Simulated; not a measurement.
Ideal-gas functions of `[CH3][In]([F])[Cl]` at 600 K and 1 bar, from a frequency run at PBE0-D4/def2-TZVP.

Molar mass 184.3 g/mol, point group C1 (symmetry number 1), electronic degeneracy 1, moments of inertia 108.69, 217.196, 322.706 u Å². Harmonic wavenumbers (cm⁻¹, unscaled): 23, 90, 120, 130, 364, 525, 590, 740, 761, 1200, 1447, 1448, 3078, 3177, 3190.

Use S(trans) = R[1.5 ln M + 2.5 ln T − 1.1517]; rotational temperatures θ = 24.2544 K / I; S(rot) = R[ln(√π/σ · √(T³/θAθBθC)) + 1.5]; for each mode x = 1.438777 ν̃/T, S = R[x/(eˣ − 1) − ln(1 − e⁻ˣ)] and H = RT x/(eˣ − 1); 1 cm⁻¹ = 0.0119627 kJ/mol; R = 8.31446 J/(mol·K).

**Question.** By hand: the entropy, in J/(mol·K).

**Answer.** Translation 188.5. Rotation: θ = 0.2232, 0.1117, 0.0752 K, giving 123.1. Vibration, mode by mode: 32.41, 21.08, 18.70, 18.04, 9.70, 6.93, 6.09, 4.56, 4.38, 1.91, 1.19, 1.19, 0.04, 0.04, 0.03, in all 126.3. Electronic 0.0. Sum 437.9 J/(mol·K).

**Question.** By hand: H − E and G − E in kJ/mol, counted from the electronic energy.

**Answer.** Zero-point energy ½ × 16883 × 0.0119627 = 101.0; thermal vibration 31.3; translation, rotation and pV give 4 RT = 20.0. H − E = 152.3 kJ/mol, and G − E = 152.3 − 600 × 437.9/1000 = -110.4 kJ/mol.

Vibration gives 29 % of the entropy, 90.2 J/(mol·K) of it from the modes under 150 cm⁻¹: soft modes count most, and the harmonic formula is weakest for them. The sum counts one conformer and one mirror image; others add a mixing term.

Wall-clock times of runs on this molecule (7 atoms): PBE0-D4/def2-TZVP relaxation, 21 s; PBE0-D4/def2-TZVP vibrational analysis, 81 s. They ran on 4 threads (processor not recorded). The program was a development build.
